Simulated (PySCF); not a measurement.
# `CO[C@@H]1C[C@@H](C)[S@@]1=O`, C$_{5}$H$_{10}$O$_{2}$S

Molfile (atoms numbered from 1):
```
C5H10O2S
     RDKit          3D

 18 18  0  0  0  0  0  0  0  0999 V2000
    2.8856   -0.2170   -0.3945 C   0  0  0  0  0  0  0  0  0  0  0  0
    1.6226   -0.7891   -0.1256 O   0  0  0  0  0  0  0  0  0  0  0  0
    0.7735    0.0168    0.5992 C   0  0  2  0  0  0  0  0  0  0  0  0
   -0.5677   -0.6662    0.8460 C   0  0  0  0  0  0  0  0  0  0  0  0
   -1.3050   -0.0813   -0.3568 C   0  0  1  0  0  0  0  0  0  0  0  0
   -2.7460    0.3238   -0.1660 C   0  0  0  0  0  0  0  0  0  0  0  0
   -0.0887    1.3413   -0.4860 S   0  0  0  0  0  4  0  0  0  0  0  0
    0.4985    1.3646   -1.8243 O   0  0  0  0  0  0  0  0  0  0  0  0
    3.3935    0.0580    0.5378 H   0  0  0  0  0  0  0  0  0  0  0  0
    2.7915    0.6656   -1.0305 H   0  0  0  0  0  0  0  0  0  0  0  0
    3.4590   -0.9820   -0.9131 H   0  0  0  0  0  0  0  0  0  0  0  0
    1.2645    0.4654    1.4727 H   0  0  0  0  0  0  0  0  0  0  0  0
   -1.0091   -0.3310    1.7837 H   0  0  0  0  0  0  0  0  0  0  0  0
   -0.4912   -1.7531    0.8515 H   0  0  0  0  0  0  0  0  0  0  0  0
   -1.1617   -0.6857   -1.2519 H   0  0  0  0  0  0  0  0  0  0  0  0
   -2.8479    0.9735    0.7011 H   0  0  0  0  0  0  0  0  0  0  0  0
   -3.1081    0.8570   -1.0423 H   0  0  0  0  0  0  0  0  0  0  0  0
   -3.3719   -0.5544   -0.0143 H   0  0  0  0  0  0  0  0  0  0  0  0
  1  2  1  0
  2  3  1  0
  3  4  1  0
  4  5  1  0
  5  6  1  0
  7  5  1  6
  7  8  2  0
  7  3  1  0
  1  9  1  0
  1 10  1  0
  1 11  1  0
  3 12  1  1
  4 13  1  0
  4 14  1  0
  5 15  1  6
  6 16  1  0
  6 17  1  0
  6 18  1  0
M  END
```

Computed, not measured: TDDFT CAM-B3LYP/def2-SVPD circular dichroism and optical rotation, one conformer, gas phase (PySCF 2.14.0). Geometry: GFN2-xTB.

The molecule is flexible and this is one conformer; a measurement averages over conformers.

Q: Draw the ECD and absorption spectra from the lowest 8 states, each a Gaussian of half-width 0.35 eV at 1/e height.

A: 
```
E (eV)  λ (nm)  Δε (L mol⁻¹ cm⁻¹)  ε (L mol⁻¹ cm⁻¹)
  4.66     266              -0.71               190
  4.81     258              -1.61               551
  4.96     250              -1.75              1130
  5.11     242              +1.17              1660
  5.26     236              +7.30              1770
  5.41     229             +12.22              1420
  5.56     223             +11.71               903
  5.71     217              +7.20               609
  5.86     211              +3.04               854
  6.01     206              +1.15              1800
  6.16     201              +0.57              3210
  6.31     196              +0.64              4280
  6.46     192              +3.27              4300
  6.61     187             +10.52              3530
  6.76     183             +19.87              2770
  6.91     179             +25.09              2240
```
Δε uses R in velocity form, ε uses f in length form. Only the states computed contribute, so the short-wavelength end is incomplete.

The PySCF run behind this (18 atoms in its input) took 2.1 min on one thread of Intel Xeon Platinum 8259CL, with a peak memory of 1.1 GiB. The host was shared with other jobs, which can slow a run.
